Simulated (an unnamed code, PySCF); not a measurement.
Isomers of CH5InO: 1 is [CH3][InH][OH], 2 is C[O][InH2]; one conformer of each (the lowest of an xTB search), B3LYP-D3(BJ)/def2-TZVP minima.
Isomer 1 (charge 0, multiplicity 1):
```xyz
8

C     -1.39759    -0.11614     0.24135
In     0.58650     0.53284    -0.28397
O      1.89512    -0.95352     0.09328
H     -1.82203     0.54072     0.99983
H     -1.33573    -1.13108     0.62851
H     -2.04505    -0.09701    -0.63469
H      1.31065     1.95994    -0.92594
H      2.80814    -0.73575    -0.11839
```
Isomer 2 (charge 0, multiplicity 1):
```xyz
8

C     -1.27555    -0.23931     0.10079
O     -0.02231    -0.77920    -0.24723
In     1.70553     0.22797    -0.16431
H     -1.72451    -0.82115     0.91438
H     -1.22598     0.80823     0.43044
H     -1.95719    -0.28429    -0.75674
H      3.01082    -0.75422    -0.66142
H      1.48920     1.84198     0.38409
```

No zero-point or thermal terms.

Cores are frozen in the correlated methods. Filled d and f shells under p-block atoms count as core. Rows in STO-3G carry no dispersion term and start afresh at each structure; the Pople sets are all-electron and without relativity.

Run with the unnamed code; PySCF for STO-3G rows, the dispersion terms.  In def2 rows elements past Kr take small-core potentials, without spin–orbit coupling.

| level | electronic energy of isomer 2 less that of isomer 1 (eV) |
|---|---|
| HF/STO-3G | 0.228 |
| HF/def2-SVP | 0.558 |
| HF/def2-QZVPP | 0.737 |
| B3LYP/def2-TZVPP | 0.843 |
| B3LYP-D3(BJ)/def2-TZVPP | 0.845 |
| CAM-B3LYP-D4/def2-TZVPP | 0.812 |
| B2PLYP-D3(BJ)/def2-TZVPP | 0.889 |
| CCSD/def2-SVP | 0.664 |
| CCSD(T)/def2-TZVPP | … |

Problem. Some entries are withheld; supply them.

Solution. 
- CCSD(T)/def2-TZVPP, electronic energy of isomer 2 less that of isomer 1 (eV): 0.908
